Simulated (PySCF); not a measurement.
Level of theory: PBE0-D4/def2-TZVP (PySCF 2.14.0). All species are isolated molecules in the gas phase. One relaxed conformer stands for a flexible species; it need not be the lowest. Delta-SCF ions had no search for a lower state. Excitations are Tamm–Dancoff values on a coarser integration grid. The basis has no diffuse functions, so Rydberg states are missing or too high.

Reference species (SMILES): `N[SiH2][SiH2]N` (neutral, multiplicity 1).

```json
{
  "T1 excitation (TDA)": "5.17 eV",
  "HOMO": "-7.08 eV",
  "vertical ionisation energy (Delta-SCF)": "8.98 eV"
}
```

Changed species: `N[SiH](N)[SiH3]`.

Question: Predict the effect on the T1 excitation (TDA), HOMO and vertical ionisation energy (Delta-SCF).

Answer: the T1 excitation (TDA) rises by 0.45 eV, to 5.62 eV; the HOMO decreases by 0.03 eV, to -7.11 eV; the vertical ionisation energy (Delta-SCF) rises by 0.16 eV, to 9.14 eV.
